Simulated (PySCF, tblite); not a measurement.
Isomers of C3H3Cl2FSi. Calculated harmonic vibrations of the isolated species, GFN2-xTB (tblite), most abundant isotopes, no scaling. Errors from tens to a few hundred cm⁻¹ against measured bands are possible. Modes of hydrogen on silicon can be 10 to 20 % off. One conformer each.

Electronic energies: PBE0/pcSseg-1 single points on the GFN2-xTB geometries (PySCF, gas phase).

```
                 SMILES  electronic energy, lowest = 0 (kcal/mol)
      CC#C[Si](F)(Cl)Cl                                       0.0
  F[C@H](Cl)C#C[SiH2]Cl                                      92.1
    FC(Cl)(Cl)C#C[SiH3]                                     131.1
    C#C[Si@H](F)C(Cl)Cl                                      81.1
F[C@@H]1C=C1[SiH](Cl)Cl                                      62.4
    C#C[SiH2]C(F)(Cl)Cl                                     127.7
```

Q: How do GFN2-xTB zero-point energies change the relative energies?

A: 
```
                 SMILES  ZPE (kcal/mol)  of it from modes above 1550 cm⁻¹  electronic (kcal/mol)  with ZPE, lowest = 0 (kcal/mol)  lowest mode (cm⁻¹)  rings
      CC#C[Si](F)(Cl)Cl            32.8                              16.2                    0.0                              0.0                  27      0
F[C@@H]1C=C1[SiH](Cl)Cl            31.4                              14.8                   62.4                             60.9                  13      1
    C#C[Si@H](F)C(Cl)Cl            30.0                              15.6                   81.1                             78.2                  27      0
  F[C@H](Cl)C#C[SiH2]Cl            29.4                              14.0                   92.1                             88.7                   4      0
    C#C[SiH2]C(F)(Cl)Cl            27.8                              14.5                  127.7                            122.6                  32      0
    FC(Cl)(Cl)C#C[SiH3]            26.8                              13.1                  131.1                            125.1                  5i      0
```

The zero-point energies span 6.0 kcal/mol, from `FC(Cl)(Cl)C#C[SiH3]` to `CC#C[Si](F)(Cl)Cl`. Slightly imaginary modes are left out of the zero-point energy: `FC(Cl)(Cl)C#C[SiH3]` 5.1i cm⁻¹. The order is unchanged.

Q: And how do the electronic energies of GFN2-xTB itself compare?

A: `CC#C[Si](F)(Cl)Cl` 0.0; `F[C@@H]1C=C1[SiH](Cl)Cl` 52.2; `C#C[Si@H](F)C(Cl)Cl` 67.9; `F[C@H](Cl)C#C[SiH2]Cl` 65.9; `C#C[SiH2]C(F)(Cl)Cl` 105.2; `FC(Cl)(Cl)C#C[SiH3]` 96.6 kcal/mol, lowest = 0. Against the energies above, taken from the same isomer `CC#C[Si](F)(Cl)Cl`, the largest difference is 34.5 kcal/mol.

Wall-clock times with 10 atoms in the input: PBE0/pcSseg-1 NMR shielding in PySCF (6 runs), 18 to 34 s each. They ran on one thread of Arm Neoverse N1 or Arm Neoverse V1. The hosts were shared with other jobs, which can slow a run.
